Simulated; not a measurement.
Reactions of CH10N2Si2 (`CN[SiH](N)[SiH3]`).

Program: an electronic-structure code. Geometries: PBE0-D4/def2-TZVP. ΔE: electronic, gas phase. CBS: MP2 limit from def2 TZ/QZ plus the TZ coupled-cluster correction, frozen cores. This one scheme is used for every species, atoms too. Functionals use def2-TZVPP. B3LYP here is the variant with VWN-RPA as its local correlation; programs differ in this. No spin–orbit coupling; open shells (•) take unrestricted orbitals. Spin–orbit coupling would lower the free atoms: a little for C, Si. For Ge outer-core shells are correlated without core-valence functions, so the limit isn't a true one: a few kJ/mol of doubt a bond, and 10 to 20 or more in all where bonds break to atoms. Scalar relativity is left out up to krypton. Each species was taken in one conformer, which may not be the lowest.

```tsv
reaction	CCSD(T)/CBS(def2) (kJ/mol)
`CN[SiH](N)[SiH3]` → `C[NH]`• + `N[SiH][SiH3]`•	?
`CN[SiH](N)[SiH3]` + H₂ → `CN[SiH2][SiH3]` + NH₃	40
`CN[SiH](N)[SiH3]` + H₂S → `CN[SiH](N)S` + SiH₄	-84
`CN[SiH](N)[SiH3]` + H–F → `CN[SiH](N)F` + SiH₄	?
`CN[SiH](N)[SiH3]` + `C1NCS1` → `[SiH3]C1NCS1` + `CN[SiH2]N`	?
`CN[SiH](N)[SiH3]` + NH₃ → `N[SiH](N)[SiH3]` + CH₃NH₂	3
`CN[SiH](N)[SiH3]` + `CO[Si](O)(O)O` → `CO[Si](O)(O)O[SiH3]` + `CN[SiH2]N`	-119
`CN[SiH](N)[SiH3]` → C• + 10 H• + 2 N• + 2 Si•	5071
`CN[SiH](N)[SiH3]` + CH₃SH → `CS[SiH](N)[SiH3]` + CH₃NH₂	-12
`CN[SiH](N)[SiH3]` + `[CH2]1[CH2][GeH2]1` → `[CH3][GeH]1[CH2][CH2]1` + `N[SiH](N)[SiH3]`	-71
```

Q: Fill in the missing values. (Estimate.)

A: Computed: `CN[SiH](N)[SiH3]` → `C[NH]`• + `N[SiH][SiH3]`•: +423.6 kJ/mol; `CN[SiH](N)[SiH3]` + H–F → `CN[SiH](N)F` + SiH₄: -175.2 kJ/mol; `CN[SiH](N)[SiH3]` + `C1NCS1` → `[SiH3]C1NCS1` + `CN[SiH2]N`: +2.5 kJ/mol.

Largest T1 diagnostic: 0.016, for `N[SiH][SiH3]`•.

Wall-clock times of runs on species here (2 to 15 atoms): PBE0-D4/def2-TZVPP single point (22 runs), 0.05 to 7 s each on 2 to 4 threads, plus one NVIDIA H100 GPU for 3 of the runs; PBE0-D4/def2-TZVP vibrational analysis (17 runs), 0.15 s to 3.5 min each on 2 to 4 threads. They ran on various AMD EPYC, Arm Neoverse and Intel Xeon processors (where recorded). Some hosts and some GPUs were shared, so the times are rough. The program was a development build.
